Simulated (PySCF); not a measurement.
## Es⁸⁰⁺ (einsteinium, charge +80): B97-3 calculation

Configuration: [Ar] 3d1, 2D determinant. All numbers are calculated (PySCF 2.14, the spin-free X2C one-electron Hamiltonian (Gaussian nucleus), in an uncontracted even-tempered set (16 s from 29 bohr⁻², ratio 2.5; 13 p from 37 bohr⁻², ratio 2.5; 7 d from 37 bohr⁻², ratio 2.5; 4 f from 130 bohr⁻², ratio 2.7; 3 g from 200 bohr⁻², ratio 2.7)).

```json
{
 "Total energy": "-25758.85 hartree",
 "One-electron energy": "-27861.21 hartree",
 "Hartree (Coulomb) energy": "2391.67 hartree",
 "Exchange-correlation energy": "-289.32 hartree",
 "⟨S²⟩": "0.7500",
 "⟨L²⟩": "6.000",
 "Sum of ⟨r⟩": "1.540 bohr",
 "Sum of ⟨r²⟩": "0.1897 bohr²",
 "Traceless quadrupole moment −½Σ⟨3z² − r²⟩ along its main axis": "0.00430 e·bohr²"
}
```

```csv
shell,electrons,mean orbital energy (hartree),spread (hartree),"rms radius, mean of both spins (bohr)"
1s α,1,-5357.22743,0,0.0136
1s β,1,-5357.22362,0,0.0136
2s α,1,-1239.70821,0,0.0548
2s β,1,-1239.39596,0,0.0548
2p α,3,-1059.81951,0.16363,0.0525
2p β,3,-1059.51629,0.49645,0.0525
3s α,1,-483.43378,0,0.134
3s β,1,-483.02149,0,0.134
3p α,3,-432.07718,0.12557,0.139
3p β,3,-431.64696,0.58313,0.139
3d α,1,-395.80986,0,0.125
```

Spin-orbit coupling, absent here, splits the open shell strongly.

Densities and radii are taken from the X2C orbitals without a picture-change correction, which distorts them close to the nucleus.
